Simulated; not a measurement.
The numbers below are computed, except where a source is named.
Valence configurations of Bh3+ (all share [Rn]). Code: a radial shooting solver on a logarithmic mesh with Libxc functionals. Model: scalar-relativistic Kohn-Sham, PBE, spin-polarised, spherical densities, point nucleus; open shells are filled with parallel spins first (spin-orbit coupling, left out, can overturn this in heavy ions). Energies are relative to 5f14 6d4; eigenvalues in eV for spin up.

valence           E (eV)  moment (Bohr magnetons)    e(5f)    e(6d)    e(7p)    e(7s)
5f14 6d3 7s1      -0.085                        4  -67.269  -33.392        -  -33.326
5f14 6d3.5 7s0.5  -0.082                        4  -66.150  -32.693        -  -32.784
5f14 6d4           0.000                        4  -65.041  -31.995        -        -
5f14 6d3.5 7p0.5   5.487                        4  -67.114  -33.421  -22.152        -
5f14 6d3 7p1      11.264                        4  -69.191  -34.825  -23.003        -
5f13.5 6d4.5      16.781                        5  -68.271  -32.912        -        -
5f13 6d5          34.508                        6  -71.508  -33.807        -        -
5f13 6d3 7s2      39.076                        4  -76.231  -36.380        -  -34.822
5f13 6d4 7p1      47.133                        6  -75.744  -36.740  -23.495        -
5f12 6d6          76.514                        6  -78.117  -35.175        -        -

NIST lists [Rn] 5f14 6d4 as the ground configuration; this level of theory puts 5f14 6d3 7s1 lower, by 0.085 eV. The energies are those of spherical high-spin densities, not of single terms.

Cost: 10 timed runs behind this needed 0.42 to 0.45 s of wall time each (median 0.44 s), on one thread (processor not recorded).
